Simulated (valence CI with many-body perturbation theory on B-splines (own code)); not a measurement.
**E1 transitions of Ra⁸³⁺**

Calculated by configuration interaction combined with many-body perturbation theory (CI+MBPT): three valence electrons over a frozen Dirac-Fock core [He], a basis of 11 s, 11 p, 9 d, 7 f, 5 g, 2 h, 1 i functions for each j, with the one-electron correlation potential Σ1 (screened to all orders), the two-electron term Σ2, the three-electron term Σ3, Breit, model QED; selected single and double excitations, second order for the rest (own B-spline code, finite nucleus).

No measured spectrum was set against this ion. As an estimate, large intervals hold to a few tenths of a per cent, small ones and those within an open d or f shell to about a per cent.

Lines 201 to 250 of 286 in falling wavelength, among levels below 21610 eV, chosen from the strongest by gf and those to the six lowest levels. Wavelengths and rates use the calculated energies. Electric multipoles are in the length gauge, E1 and E2 with the static RPA response of the core. Weak lines are less certain than strong ones. Lines between different terms over intervals too small for the method are left out, as are lines whose strength nearly cancels. The highest levels of a list are the least certain.

Levels are named by their leading jj configuration (3d3/2^4 stands for four electrons in 3d with j = 3/2), which in mixed levels can hold well under half, so a name can repeat and another be missing. Letters in brackets count levels of one name in rising energy.

```csv
λ vac (Å),Upper,Lower,A (s⁻¹),log gf,Branch %
0.7693,(2s 2p3/2 3s) J=1/2,(2s 2p1/2 2p3/2) J=1/2,2.41e+13,-2.37,2.5
0.7689,(2s 2p3/2 3s) J=3/2 [a],(2s 2p1/2 2p3/2) J=5/2,9.71e+13,-1.46,11.7
0.7688,(2s 2p3/2 3s) J=3/2 [b],(2s 2p1/2 2p3/2) J=1/2,5.30e+13,-1.73,10.8
0.7686,(2s 2p3/2 3s) J=5/2,(2s 2p1/2 2p3/2) J=3/2 [a],8.36e+13,-1.35,17.5
0.7684,(2s^2 3s) J=1/2,(2s^2 2p1/2) J=1/2,1.39e+14,-1.61,19.3
0.7668,(2s 2p3/2 3s) J=3/2 [a],(2s 2p1/2 2p3/2) J=3/2 [a],2.50e+13,-2.05,3.0
0.7529,(2p1/2 2p3/2 3p1/2) J=1/2,(2s 2p1/2 2p3/2) J=1/2,1.85e+14,-1.50,10.6
0.7527,(2p1/2 2p3/2 3p1/2) J=3/2 [a],(2s 2p1/2 2p3/2) J=1/2,5.26e+14,-0.75,30.0
0.7522,(2p1/2 2p3/2 3p1/2) J=5/2,(2s 2p1/2 2p3/2) J=3/2 [b],7.90e+14,-0.40,45.1
0.7521,(2s 2p1/2 3p1/2) J=1/2 [a],(2s^2 2p1/2) J=1/2,4.47e+14,-1.12,97.7
0.7506,(2s 2p1/2 3p1/2) J=3/2,(2s^2 2p1/2) J=1/2,1.12e+15,-0.42,99.2
0.7502,(2s 2p3/2 3p1/2) J=5/2,(2s^2 2p3/2) J=3/2,1.04e+15,-0.28,98.8
0.7502,(2s 2p3/2 3p1/2) J=3/2 [a],(2s^2 2p3/2) J=3/2,4.02e+14,-0.87,98.1
0.7495,(2p1/2^2 3p1/2) J=1/2,(2s 2p1/2^2) J=1/2,1.78e+15,-0.52,99.3
0.7491,(2p1/2 2p3/2 3p1/2) J=3/2 [b],(2s 2p1/2 2p3/2) J=1/2,1.96e+14,-1.18,11.7
0.7482,(2p1/2 2p3/2 3p1/2) J=3/2 [a],(2s 2p1/2 2p3/2) J=5/2,3.68e+14,-0.91,21.0
0.7477,(2p1/2 2p3/2 3p1/2) J=5/2,(2s 2p1/2 2p3/2) J=5/2,7.77e+14,-0.41,44.4
0.7477,(2s 2p1/2 3p1/2) J=1/2 [b],(2s^2 2p1/2) J=1/2,6.21e+14,-0.98,97.8
0.7466,(2p1/2 2p3/2 3p1/2) J=1/2,(2s 2p1/2 2p3/2) J=3/2 [a],1.34e+15,-0.65,76.3
0.7463,(2p1/2 2p3/2 3p1/2) J=3/2 [a],(2s 2p1/2 2p3/2) J=3/2 [a],7.98e+14,-0.57,45.5
0.7458,(2p1/2 2p3/2 3p1/2) J=5/2,(2s 2p1/2 2p3/2) J=3/2 [a],1.25e+14,-1.20,7.1
0.7451,(2s 2p3/2 3p1/2) J=1/2,(2s^2 2p3/2) J=3/2,1.03e+15,-0.77,92.1
0.7451,(2s 2p3/2 3p1/2) J=3/2 [b],(2s^2 2p3/2) J=3/2,6.48e+14,-0.67,88.3
0.7447,(2p1/2 2p3/2 3p1/2) J=3/2 [b],(2s 2p1/2 2p3/2) J=5/2,9.23e+14,-0.51,55.3
0.7428,(2p1/2 2p3/2 3p1/2) J=3/2 [b],(2s 2p1/2 2p3/2) J=3/2 [a],8.61e+13,-1.55,5.2
0.7356,(2s^2 3p3/2) J=3/2,(2s 2p1/2^2) J=1/2,1.30e+13,-2.37,38.0
0.7235,(2p1/2 2p3/2 3d3/2) J=3/2 [a],(2p1/2^2 2p3/2) J=3/2,5.83e+14,-0.74,46.6
0.7225,(2s 2p1/2 3d3/2) J=3/2 [a],(2s 2p1/2^2) J=1/2,4.71e+14,-0.83,46.1
0.7224,(2s 2p3/2 3d3/2) J=3/2 [a],(2s 2p1/2 2p3/2) J=1/2,7.82e+12,-2.61,0.2
0.7220,(2p1/2 2p3/2 3d3/2) J=5/2 [b],(2p1/2^2 2p3/2) J=3/2,4.13e+15,0.29,93.4
0.7218,(2p1/2 2p3/2 3d3/2) J=3/2 [b],(2p1/2^2 2p3/2) J=3/2,3.70e+15,0.06,82.2
0.7212,(2p1/2 2p3/2 3d3/2) J=1/2 [b],(2p1/2^2 2p3/2) J=3/2,4.16e+15,-0.19,88.6
0.7202,(2s 2p1/2 3d3/2) J=3/2 [b],(2s 2p1/2^2) J=1/2,3.94e+15,0.09,87.1
0.7200,(2s 2p1/2 3d3/2) J=1/2,(2s 2p1/2^2) J=1/2,4.19e+15,-0.19,88.8
0.7186,(2s 2p3/2 3d3/2) J=5/2 [a],(2s 2p1/2 2p3/2) J=5/2,1.74e+15,-0.09,47.4
0.7183,(2s 2p3/2 3d3/2) J=3/2 [a],(2s 2p1/2 2p3/2) J=5/2,6.39e+14,-0.70,16.0
0.7182,(2s 2p3/2 3d3/2) J=7/2,(2s 2p1/2 2p3/2) J=5/2,3.30e+15,0.31,96.3
0.7179,(2s 2p3/2 3d3/2) J=3/2 [b],(2s 2p1/2 2p3/2) J=3/2 [b],1.52e+15,-0.33,39.4
0.7179,(2s 2p3/2 3d3/2) J=3/2 [b],(2s 2p1/2 2p3/2) J=1/2,1.82e+15,-0.25,47.2
0.7177,(2s 2p3/2 3d3/2) J=5/2 [b],(2s 2p1/2 2p3/2) J=3/2 [b],3.22e+15,0.17,91.3
0.7171,(2s 2p3/2 3d3/2) J=1/2 [b],(2s 2p1/2 2p3/2) J=1/2,2.99e+15,-0.34,73.1
0.7168,(2s 2p3/2 3d3/2) J=5/2 [a],(2s 2p1/2 2p3/2) J=3/2 [a],1.53e+15,-0.15,41.9
0.7168,(2s^2 3d3/2) J=3/2,(2s^2 2p1/2) J=1/2,3.33e+15,0.01,85.5
0.7165,(2s 2p3/2 3d3/2) J=3/2 [a],(2s 2p1/2 2p3/2) J=3/2 [a],2.59e+15,-0.10,64.8
0.7162,(2s 2p3/2 3d3/2) J=1/2 [a],(2s 2p1/2 2p3/2) J=3/2 [a],3.20e+15,-0.31,89.5
0.7138,(2s 2p3/2 3d3/2) J=3/2 [b],(2s 2p1/2 2p3/2) J=5/2,7.25e+12,-2.65,0.2
0.7119,(2s 2p3/2 3d3/2) J=5/2 [b],(2s 2p1/2 2p3/2) J=3/2 [a],3.87e+13,-1.75,1.1
0.7110,(2s 2p3/2 3d5/2) J=1/2,(2s 2p1/2 2p3/2) J=1/2,2.24e+14,-1.47,10.1
0.7101,(2p1/2 2p3/2 3p3/2) J=1/2 [a],(2s 2p1/2 2p3/2) J=1/2,2.59e+14,-1.41,12.1
0.7101,(2p1/2 2p3/2 3p3/2) J=3/2 [a],(2s 2p1/2 2p3/2) J=1/2,1.71e+14,-1.29,14.2
```

The run behind this took 1.8 min (wall time) on one thread of AMD EPYC 9R14 (Zen 4). The host was shared with other jobs.
